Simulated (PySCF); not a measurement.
Structure with atom numbers: `[CH2:1]=[N:2][SiH2:3][O:4][CH3:5]` (H(Xn): hydrogen on atom n). Ha(C1) is cis to Si3; Hb(C1) is trans to Si3.

Theory: σ from GIAO-PBE0/pcSseg-1, coordinates at the PBE0-D3(BJ)/def2-SVP level, in PySCF 2.14.0 with density-fitted response routines (one computed conformer, equivalent nuclei averaged, no solvent model, no relativistic terms).

Referencing at the same level of theory: ¹³C (184.41 ppm) and ¹H (31.27 ppm) and ²⁹Si (351.99 ppm) against TMS; ¹⁵N (265.67 ppm) vs NH3; ¹⁷O (334.56 ppm) against H2O.

```json
{"atoms": "C1", "nucleus": "¹³C", "count": "1", "δ (ppm)": "174.4"}
{"atoms": "Hb(C1)", "nucleus": "¹H", "count": "1", "δ (ppm)": "?"}
{"atoms": "O4", "nucleus": "¹⁷O", "count": "1", "δ (ppm)": "?"}
{"atoms": "Si3", "nucleus": "²⁹Si", "count": "1", "δ (ppm)": "-19.0"}
{"atoms": "Ha(C1)", "nucleus": "¹H", "count": "1", "δ (ppm)": "8.49"}
{"atoms": "H(C5)", "nucleus": "¹H", "count": "3", "δ (ppm)": "3.86"}
{"atoms": "N2", "nucleus": "¹⁵N", "count": "1", "δ (ppm)": "?"}
{"atoms": "C5", "nucleus": "¹³C", "count": "1", "δ (ppm)": "53.3"}
{"atoms": "H(Si3)", "nucleus": "¹H", "count": "2", "δ (ppm)": "4.92"}
```

**Question.** Estimate the values marked ?.

**Answer.** 
- Hb(C1): 8.49 ppm, hydrogen on a C=N carbon
- N2: 428.3 ppm, imine nitrogen
- O4: 17.9 ppm, oxygen bonded to C, Si

Shifts are as computed. Against solution values, carbons near 30 ppm lie about +2 ppm off and those near 130 ppm about +5 ppm. Of 1211 compounds with measured shifts, 218 miss one by over three times the rms of a fit or turn the order of signals round; such compounds aren't used in these exercises. Experimental scales use liquid or dissolved standards, which lie at an offset from isolated NH3 (liquid NH3: subtract about 20 ppm) and H2O (liquid H2O: subtract about 36 ppm). Unscaled 15N shifts of sp2 nitrogen come out 20 to 40 ppm too high even then.

The PBE0/pcSseg-1 NMR shielding run behind this (12 atoms in its input) needed 10 s (wall time) on one thread (processor not recorded).
